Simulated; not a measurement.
Results of a calculation; reference values are marked as such.
All-electron atom: a nucleus of charge 99.75 with 98 electrons in [Rn] 5f12. Code: a radial shooting solver on a logarithmic mesh with Libxc functionals. Model: Dirac Kohn-Sham, PBE, spin-unpolarised, spherical densities, point nucleus; open shells fill j = l - 1/2 first.

Unscreened Slater integrals over Kohn-Sham orbitals (hartree). Large and small components are both included.

| integral | value |
|---|---|
| F0(5f7/2,5f7/2) | 0.79318 |
| F2(5f7/2,5f7/2) | 0.38469 |
| F4(5f7/2,5f7/2) | 0.24877 |
| F6(5f7/2,5f7/2) | 0.18189 |
| F0(5f7/2,5f5/2) | 0.80824 |
| F2(5f7/2,5f5/2) | 0.39291 |
| F4(5f7/2,5f5/2) | 0.25441 |
| G2(5f7/2,5f5/2) | 0.39223 |
| G4(5f7/2,5f5/2) | 0.25407 |
| G6(5f7/2,5f5/2) | 0.18590 |
| F0(5f7/2,6p3/2) | 0.60651 |
| F2(5f7/2,6p3/2) | 0.25610 |
| G2(5f7/2,6p3/2) | 0.16485 |
| G4(5f7/2,6p3/2) | 0.12062 |
| F0(5f7/2,6p1/2) | 0.68986 |
| G4(5f7/2,6p1/2) | 0.17080 |
| F0(5f5/2,5f5/2) | 0.82405 |
| F2(5f5/2,5f5/2) | 0.40196 |
| F4(5f5/2,5f5/2) | 0.26072 |
| F0(5f5/2,6p3/2) | 0.61284 |
| F2(5f5/2,6p3/2) | 0.25356 |
| G2(5f5/2,6p3/2) | 0.15663 |
| G4(5f5/2,6p3/2) | 0.11563 |
| F0(5f5/2,6p1/2) | 0.69912 |
| G2(5f5/2,6p1/2) | 0.23205 |
| F0(6p3/2,6p3/2) | 0.53122 |
| F2(6p3/2,6p3/2) | 0.28892 |
| F0(6p3/2,6p1/2) | 0.57507 |
| G2(6p3/2,6p1/2) | 0.28508 |
| F0(6p1/2,6p1/2) | 0.63722 |

The calculation behind this took 0.19 s of wall time on one thread (processor not recorded).
